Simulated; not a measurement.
`[CH3][Mo](=[O])([OH])=[S]` + NH₃ → `[NH2][Mo](=[O])([OH])=[S]` + CH₄  (ligand exchange at a Mo–C bond)

Computed with an electronic-structure code on PBE0-D4/def2-TZVP structures; ΔE is electronic, products minus reactants. CCSD(T)/CBS adds triple-zeta CCSD(T) − MP2 to the extrapolated MP2 energy (def2 sets, frozen cores). This one scheme is used for every species. DFT in def2-TZVPP. HSE06 is defined as in plane-wave codes. Elements past krypton have def2 core potentials. For Mo outer-core shells are correlated without core-valence functions, which leaves a few kJ/mol of doubt a bond. Each species was taken in one conformer, which may not be the lowest.

```tsv
level	ΔE (kJ/mol)
PBE-D4	-82.6
revPBE-D4	-83.6
PBE0-D4	-78.8
HSE06-D4	-78.7
ωB97M-V	-76.3
revPBE	-81.6
r2SCAN	-85.0
r2SCANh	-83.2
```

What does CCSD(T)/CBS give? (An estimate is asked.)

The program gave: -72.8 kJ/mol. The listed levels differ from it by -9.8, -10.8, -6.0, -5.9, -3.5, -8.8, -12.2, -10.4 kJ/mol.

Largest T1 diagnostic among the species: 0.025, so the coupled-cluster value is less sure than usual.

From r2SCAN to r2SCAN0 (25 % exact exchange), in def2-TZVPP and without D4, ΔE moves by +4.6 kJ/mol. At CCSD(T), def2-SVP lies −14.3 kJ/mol from the extrapolated value and def2-TZVPP −1.3 kJ/mol. Leaving LDA and LC-ωPBE aside and taking each functional with its dispersion term where it has one, the values, not all of them listed here, spread over 10.9 kJ/mol, from BLYP-D4 to ωB97M-V. LDA lies −3.3 kJ/mol from PBE without D4.

CCSD(T)/CBS has its own doubt, a few kJ/mol and more with outer-core shells, so smaller differences from it don't rank the levels.

Wall times of runs on species here (4 to 9 atoms): LC-wPBE/def2-TZVPP single point, 0.75 s on 2 threads; PBE-D4/def2-TZVPP single point (4 runs), 0.3 to 5.5 s each on 2 to 4 threads; wB97M-V/def2-TZVPP single point (4 runs), 0.9 to 17 s each on 2 to 4 threads; CCSD(T)/def2-TZVPP single point (4 runs), 0.55 s to 5 min each on 2 to 4 threads. They ran on AMD EPYC 7R13 or Intel Xeon Platinum 8581C (where recorded). Some hosts were shared with other jobs. The program was a development build.
